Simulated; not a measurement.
The numbers below are computed, except where a source is named.
Correlation energies from several functionals, in hartree. Species: Xe3+ [Kr] 4d10 5s2 5p3; Cn [Rn] 5f14 6d10 7s2. Code: a radial shooting solver on a logarithmic mesh with Libxc functionals. Model: non-relativistic Kohn-Sham, exchange-only B88, spin-polarised, spherical densities, point nucleus. Every spin shell is full or empty, so the densities are truly spherical. Functionals are evaluated on that one density, not self-consistently.

\begin{tabular}{lrr}
functional & Xe3+ & Cn \\ \hline
PW92 & -5.0059 & -12.202 \\
PZ & -5.0027 & -12.220 \\
Chachiyo & -4.9410 & -12.082 \\
PBE & -2.7853 & -7.4172 \\
P86 & -3.1608 & -8.2915 \\
TPSS & -2.7858 & -7.4124 \\
SCAN & -2.7824 & -7.4734 \\
r2SCAN & -2.8001 & -7.4734 \\
\end{tabular}

Run times: of two timed runs behind this, the shorter needed 0.32 s of wall time and the longer 0.53 s, on one thread (processor not recorded).
